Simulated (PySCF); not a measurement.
**Radial density of Po (polonium, neutral)**

B97-3, [Xe] 4f14 5d10 6s1 6p4 7s1, high-spin 5P determinant (an excited configuration). Computed with PySCF 2.14 in x2c-TZVPPall with one added diffuse shell each of s, p, d, f type (12s8p7d4f, 99 functions), with the spin-free X2C one-electron Hamiltonian (Gaussian nucleus).

```
r (bohr)  4πr²ρ (e/bohr)  4πr²(ρα − ρβ)
  0.0126           116.8         0.0108
  0.0212           104.3         0.0190
  0.0356           144.0         0.0442
  0.0598           148.8         0.0021
   0.101           132.3         0.0459
   0.169           128.8         0.0177
   0.285           94.54         0.1525
   0.479           65.65         0.0446
   0.806           28.07         0.2059
    1.36           10.90         0.6768
    2.28           3.159         1.5976
    3.83          0.8090         0.4938
    6.45          0.1625         0.1478
    10.8       0.0003004         0.0003
```

Densities and radii are taken from the X2C orbitals without a picture-change correction, which distorts them close to the nucleus.

Spin-orbit coupling is strong in this species (close to jj coupling), so the high-spin LS determinant is a model state, not a physical level. The outer electron is Rydberg-like, and this basis confines it to a smaller radius and binds it less than a complete one would.
